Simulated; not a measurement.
Reactions of C₄H₆F₄, SMILES `CC(F)(F)CC(F)F`.

Program: an electronic-structure code. Geometries: PBE0-D4/def2-TZVP. ΔE: electronic, gas phase. CCSD(T)/CBS is the MP2 limit (def2-TZVPP, def2-QZVPP) plus CCSD(T) − MP2 in def2-TZVPP, frozen cores. This one scheme is used for every species, atoms too. No spin–orbit coupling; open shells (•) take unrestricted orbitals. Spin–orbit coupling would lower the free atoms: a little for C, F. Each species was taken in one conformer, which may not be the lowest.

Order these by ΔE at CCSD(T)/CBS, lowest first. (Estimate.)
A. `CC(F)(F)CC(F)F` → 4 C• + 4 F• + 6 H•
B. `CC(F)(F)CC(F)F` → `C[C](F)F`• + `[CH2]C(F)F`•
C. `CC(F)(F)CC(F)F` + H–F → `CC(F)(F)F` + `CC(F)F`
D. `CC(F)(F)CC(F)F` → `FCCC(F)(F)CF`

C (-1.3 kJ/mol), D (+59.7 kJ/mol), B (+423.0 kJ/mol), A (+5675.5 kJ/mol).

Largest T1 diagnostic: 0.014, for `C[C](F)F`•.

Wall-clock times of runs on species here: PBE0-D4/def2-TZVP vibrational analysis (7 runs), 1.2 s to 4 min each. They ran on 2 threads of AMD EPYC 7R13 (where recorded), plus one NVIDIA H100 GPU for 2 of the runs. Some shared hosts and GPUs; development build.
